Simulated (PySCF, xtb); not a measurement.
Al(H)2(OH)(HOMe) (CH7AlO2), SMILES CO.[OH][AlH2] (of its parts, which are bonded in the computed structure), neutral, multiplicity 1.

Harmonic wavenumbers (cm⁻¹) from GFN2-xTB run with xtb at its own minimum, in rising order: 42, 57, 121, 214, 319, 380, 435, 448, 473, 507, 710, 790, 891, 1010, 1051, 1132, 1243, 1402, 1466, 1469, 1681, 1774, 2983, 2987, 3058, 3480, 3785.

### Question
What does PBE-D3(BJ)/def2-SVP (PySCF 2.14.0) give at its own minimum? (The exact figures need the calculation; the answer reports its results.)

### Answer
41, 126, 168, 234, 263, 327, 389, 467, 536, 655, 706, 747, 799, 1014, 1069, 1133, 1299, 1390, 1427, 1431, 1823, 1835, 2975, 3077, 3107, 3718, 3811. Paired by order, the mean absolute difference is 53 cm⁻¹ and the zero-point energies are 48.5 and 49.4 kcal/mol.
